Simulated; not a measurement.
Q: Valence configurations of the hassium ion Hs+ (all share [Rn]). All-electron calculation, scalar-relativistic Kohn-Sham, SCAN, spin-unpolarised, spherical densities, finite nucleus; meta-GGA in the generalised Kohn-Sham scheme; Fermi nuclear charge, rms radius 5.97 fm (estimated from 0.836 A^(1/3) + 0.57 fm). Program: a radial shooting solver on a logarithmic mesh with Libxc functionals. Order these by energy: 5f13 6d6 7s2; 5f13.5 6d5 7s2 7p0.5; 5f14 6d5 7s1 7p1; 5f12 6d7 7s2; 5f14 6d5 7s2; 5f12 6d4 7s2 7p3; 5f13 6d5 7s2 7p1; 5f14 6d4.5 7s2 7p0.5; 5f12 6d5 7s2 7p2; 5f13.5 6d5.5 7s2.

A: From the lowest, in eV above it: 5f14 6d5 7s2 0.000; 5f14 6d4.5 7s2 7p0.5 3.993; 5f14 6d5 7s1 7p1 9.577; 5f13.5 6d5.5 7s2 20.023; 5f13.5 6d5 7s2 7p0.5 24.245; 5f13 6d6 7s2 41.299; 5f13 6d5 7s2 7p1 50.634; 5f12 6d7 7s2 87.642; 5f12 6d5 7s2 7p2 110.07; 5f12 6d4 7s2 7p3 124.42. NIST lists [Rn] 5f14 6d5 7s2 as the ground configuration; this level of theory agrees among the configurations tried. The energies are those of spherical spin-averaged densities, not of single terms.

Time and hardware: 10 timed runs behind this took 0.16 to 0.18 s of wall time each (median 0.17 s), on one thread (processor not recorded).
